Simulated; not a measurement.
Task: Valence configurations of Np II (all share [Rn]). Calculated with a radial shooting solver on a logarithmic mesh with Libxc functionals: scalar-relativistic Kohn-Sham, r2SCAN, spin-polarised, spherical densities, finite nucleus; open shells are filled with parallel spins first (spin-orbit coupling, left out, can overturn this in heavy ions); meta-GGA in the generalised Kohn-Sham scheme; Fermi nuclear charge, rms radius 5.7436 fm. Order these by energy: 5f3 6d2 7s1; 5f3 6d1 7s2; 5f5 6d1; 5f3 6d1 7s1 7p1; 5f4 6d0.5 7s1 7p0.5; 5f4 6d2; 5f5 7s1; 5f4 6d1 7s0.5 7p0.5; 5f4 6d1.5 7s0.5; 5f4 6d1 7s1.

Result: From the lowest, in eV above it: 5f5 7s1 0.000; 5f5 6d1 1.924; 5f4 6d1 7s1 1.927; 5f4 6d1.5 7s0.5 2.708; 5f4 6d0.5 7s1 7p0.5 3.420; 5f4 6d2 3.447; 5f4 6d1 7s0.5 7p0.5 4.148; 5f3 6d2 7s1 5.751; 5f3 6d1 7s2 6.763; 5f3 6d1 7s1 7p1 9.854. NIST lists [Rn] 5f4 6d1 7s1 as the ground configuration; this level of theory puts 5f5 7s1 lower, by 1.927 eV. The energies are those of spherical high-spin densities, not of single terms.

Run times: 10 timed runs behind this took 0.39 to 0.43 s of wall time each (median 0.41 s), on one thread (processor not recorded).
